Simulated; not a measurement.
Reactions of C2H10BGeN, SMILES `B[N]([GeH3])CC`.

Program: an electronic-structure code. Geometries: PBE0-D4/def2-TZVP. ΔE: electronic, gas phase. CBS: MP2 limit from def2 TZ/QZ plus the TZ coupled-cluster correction, frozen cores. This one scheme is used for every species, atoms too. For atomizations the MP2-based limit and the directly extrapolated one differ by several kJ/mol either way, and by 10 to 25 for some Ge, Se and Sn compounds, so smaller differences from it don't rank the levels. Functionals use def2-TZVPP. No spin–orbit coupling; open shells (•) take unrestricted orbitals. Spin–orbit coupling would lower the free atoms: a little for B, C; clearly for Ge. def2 core potentials past Kr. For As, Br, Ge, Zr outer-core shells are correlated without core-valence functions, so the limit isn't a true one: a few kJ/mol of doubt a bond, and 10 to 20 or more in all where bonds break to atoms. Scalar relativity is left out up to krypton. One conformer a species, not always the lowest.

```
                                                                                       reaction  PBE-D4 (kcal/mol)  PBE0-D4 (kcal/mol)  CCSD(T)/CBS(def2) (kcal/mol)
                                                `B[N]([GeH3])CC` → B• + 2 C• + Ge• + 10 H• + N•             1282.2              1268.9                        1268.2
                              `B[N]([GeH3])CC` + `[NH2][GeH3]` → `B[NH][GeH3]` + `CC[NH][GeH3]`                1.8                 1.5                           2.0
                           `B[N]([GeH3])CC` + `C[O][GeH3]` → `[BH2][GeH2][O]C` + `CC[NH][GeH3]`               39.6                39.3                          39.5
                       `B[N]([GeH3])CC` + `C1[SiH2][AsH]1` → `C[As]1C[SiH2]1` + `B[N](C)[GeH3]`               -1.3                -0.8                          -0.8
                                              `B[N]([GeH3])CC` + `CSS` → `CS[S][GeH3]` + `BNCC`              -14.3               -14.1                         -11.6
                                           `B[N]([GeH3])CC` + `CCBr` → `BCCBr` + `CC[NH][GeH3]`               37.5                36.9                          37.4
`B[N]([GeH3])CC` + `C[NH][Zr]([OH])([OH])[OH]` → `CC[N](C)[Zr]([OH])([OH])[OH]` + `B[NH][GeH3]`               -1.7                -1.7                          -1.4
                                                  `B[N]([GeH3])CC` + H₂ → `B[N](C)[GeH3]` + CH₄              -14.5               -15.0                         -14.3
                                         `B[N]([GeH3])CC` → `B[N](C)[GeH3]` + `[CH2]` (triplet)              106.9               105.0                         106.0
                                                 `B[N]([GeH3])CC` + H₂O → `[OH][GeH3]` + `BNCC`               -5.9                -5.6                          -3.7
```

Largest T1 diagnostic: 0.016, for `C[NH][Zr]([OH])([OH])[OH]`.

Wall times of runs on species here (2 to 19 atoms): PBE-D4/def2-TZVPP single point (21 runs), 0.1 to 6 s each on 2 to 8 threads, plus one NVIDIA H100 GPU for 2 of the runs; PBE0-D4/def2-TZVPP single point (21 runs), 0.05 to 6.5 s each on 2 to 8 threads, plus one NVIDIA H100 GPU for 2 of the runs; PBE0-D4/def2-TZVP relaxation (21 runs), 0.15 s to 2 min each on 2 to 8 threads, plus one NVIDIA H100 GPU for 4 of the runs; CCSD(T)/def2-TZVPP single point (21 runs), 0.1 s to 9.1 min each on 2 to 8 threads, plus one NVIDIA H100 GPU for 4 of the runs; PBE0-D4/def2-TZVP vibrational analysis (17 runs), 0.15 s to 2.9 min each on 2 to 8 threads, plus one NVIDIA H100 GPU for 3 of the runs. They ran on various AMD EPYC, Arm Neoverse and Intel Xeon processors (where recorded). Some hosts and some GPUs were shared, and the program was a development build.
